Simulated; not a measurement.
A nudged elastic band was laid between two geometries of AlH3O + H4OSi (11 atoms, charge 0, multiplicity 1).

All numbers below come from RKS B3LYP-D4/def2-SVP.

- movable images: 5
- climbing image: yes
- spring: 5.0 eV/Å²
- optimiser: quadratic models (default)
- start path: through a guess of the saddle point
- force threshold: 0.05 eV/Å
- iteration limit: 60
- end points: relaxed

Image 0:

```xyz
11
Properties=species:S:1:pos:R:3
Si -0.132 -0.002 0.040
O -0.115 0.090 1.708
H -0.966 0.140 2.160
H 1.199 0.378 -0.473
H -1.216 0.856 -0.521
H -0.456 -1.404 -0.428
O 1.643 -2.164 1.282
Al 0.362 -3.122 0.644
H 0.713 -3.945 -0.655
H -0.975 -3.326 1.477
H 1.487 -1.551 2.009
```

Image 6:

```xyz
11
Properties=species:S:1:pos:R:3
Si 0.172 -0.378 -0.480
O 0.291 0.194 2.585
H -0.664 0.288 2.707
H 1.408 0.422 -0.284
H -1.041 0.434 -0.194
H 0.107 -0.824 -1.906
O 0.189 -1.735 0.502
Al 0.229 -3.442 0.657
H 0.488 -4.321 -0.629
H -0.003 -4.005 2.111
H 0.369 -0.683 2.176
```

**Question.** Which bonds break or form, and what moves?

**Answer.** Bonds broken: Si1–O2, O7–H11. Bonds formed: Si1–O7, O2–H11. AlH3O + H4OSi becomes AlH5OSi + H2O.

**Question.** What energy profile does the band end with?

**Answer.** It converged. The highest image is number 3 of 0 to 6, 1.07 eV above the first end and 1.21 eV above the last; the last end lies 0.14 eV below the first. A vibrational analysis at the climbing image gives one clearly imaginary mode, 935i cm⁻¹: a first-order saddle point. The orbitals stay closed-shell, which can raise the energy where a bond breaks towards radicals; this wasn't checked here.

| image | path coordinate (Å) | energy (eV) | Si1–O2 (Å) | O7–H11 (Å) | Si1–O7 (Å) |
| --- | --- | --- | --- | --- | --- |
| 0 | 0.00 | 0.00 | 1.67 | 0.96 | 3.06 |
| 1 | 2.04 | 0.00 | 1.69 | 0.97 | 3.36 |
| 2 | 4.08 | 0.04 | 1.69 | 0.97 | 2.97 |
| 3 | 6.12 | 1.07 | 1.91 | 1.16 | 1.93 |
| 4 | 6.87 | 0.25 | 2.40 | 1.67 | 1.73 |
| 5 | 7.61 | -0.12 | 2.97 | 1.96 | 1.68 |
| 6 | 8.35 | -0.14 | 3.12 | 1.98 | 1.67 |

**Question.** What is the geometry of the highest image?

**Answer.** 
```xyz
11
Properties=species:S:1:pos:R:3
Si 0.146 -0.179 0.008
O 0.144 0.178 1.881
H -0.605 0.699 2.198
H 1.568 0.155 -0.261
H -0.751 1.022 -0.187
H -0.331 -0.971 -1.188
O 0.174 -1.841 0.992
Al 0.324 -3.541 0.714
H 0.441 -4.051 -0.770
H 0.322 -4.455 2.000
H 0.115 -1.066 1.857
```

**Question.** What are the harmonic wavenumbers there?

**Answer.** 935i, 78, 101, 118, 122, 384, 477, 537, 577, 595, 622, 661, 792, 818, 898, 950, 999, 1018, 1164, 1277, 1902, 1961, 1980, 2067, 2119, 2247, 3844 cm⁻¹.

The run took 3.9 min on 2 threads of Arm Neoverse V2 (shared host), peak memory 0.21 GiB.
